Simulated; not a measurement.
Species: the cadmium ion Cd3+. Configuration: [Ar] 3d10 4s2 4p5 4d10 (not the ground configuration).

All-electron calculation, scalar-relativistic Kohn-Sham, r2SCAN, spin-polarised, spherical densities, finite nucleus; open shells are filled with parallel spins first (spin-orbit coupling, left out, can overturn this in heavy ions); meta-GGA in the generalised Kohn-Sham scheme; Fermi nuclear charge, rms radius 4.6087 fm. Program: a radial shooting solver on a logarithmic mesh with Libxc functionals.

Energy parts (eV):
part                       energy
total                 -152133.816
kinetic                158310.189
electron-nucleus      -366162.026
Hartree                 59898.032
exchange-correlation    -4180.012

Orbitals (lengths in bohr, moments of r in powers of bohr; <r^-3> diverges for s and p1/2):
[
 {"orbital": "1s up", "occ.": "1", "eigenvalue (eV)": "-26616.58", "<r^-3>": "-"},
 {"orbital": "1s down", "occ.": "1", "eigenvalue (eV)": "-26616.18", "<r^-3>": "-"},
 {"orbital": "2s up", "occ.": "1", "eigenvalue (eV)": "-3999.116", "<r^-3>": "-"},
 {"orbital": "2s down", "occ.": "1", "eigenvalue (eV)": "-3998.990", "<r^-3>": "-"},
 {"orbital": "2p up", "occ.": "3", "eigenvalue (eV)": "-3589.631", "<r^-3>": "4069"},
 {"orbital": "2p down", "occ.": "3", "eigenvalue (eV)": "-3589.317", "<r^-3>": "4069"},
 {"orbital": "3s up", "occ.": "1", "eigenvalue (eV)": "-782.7714", "<r^-3>": "-"},
 {"orbital": "3s down", "occ.": "1", "eigenvalue (eV)": "-782.5490", "<r^-3>": "-"},
 {"orbital": "3p up", "occ.": "3", "eigenvalue (eV)": "-647.3742", "<r^-3>": "739.3"},
 {"orbital": "3p down", "occ.": "3", "eigenvalue (eV)": "-647.0735", "<r^-3>": "738.8"},
 {"orbital": "3d up", "occ.": "5", "eigenvalue (eV)": "-435.8973", "<r^-3>": "100.8"},
 {"orbital": "3d down", "occ.": "5", "eigenvalue (eV)": "-435.5454", "<r^-3>": "100.8"},
 {"orbital": "4s up", "occ.": "1", "eigenvalue (eV)": "-146.6690", "<r^-3>": "-"},
 {"orbital": "4s down", "occ.": "1", "eigenvalue (eV)": "-144.9683", "<r^-3>": "-"},
 {"orbital": "4p up", "occ.": "3", "eigenvalue (eV)": "-106.3913", "<r^-3>": "126.1"},
 {"orbital": "4p down", "occ.": "2", "eigenvalue (eV)": "-104.8436", "<r^-3>": "125.1"},
 {"orbital": "4d up", "occ.": "5", "eigenvalue (eV)": "-47.7646", "<r^-3>": "11.70"},
 {"orbital": "4d down", "occ.": "5", "eigenvalue (eV)": "-46.6409", "<r^-3>": "11.45"},
 {"orbital": "5s up", "occ.": "0", "eigenvalue (eV)": "-31.6089", "<r^-3>": "-"},
 {"orbital": "5s down", "occ.": "0", "eigenvalue (eV)": "-31.5177", "<r^-3>": "-"},
 {"orbital": "5p up", "occ.": "0", "eigenvalue (eV)": "-23.2459", "<r^-3>": "14.77"},
 {"orbital": "5p down", "occ.": "0", "eigenvalue (eV)": "-23.2178", "<r^-3>": "14.72"}
]

The highest occupied level is 4d down at -46.641 eV. The density falls to 0.001 e/bohr^3 at r = 3.01 bohr.

The calculation behind this needed 0.25 s of wall time on one thread (processor not recorded).
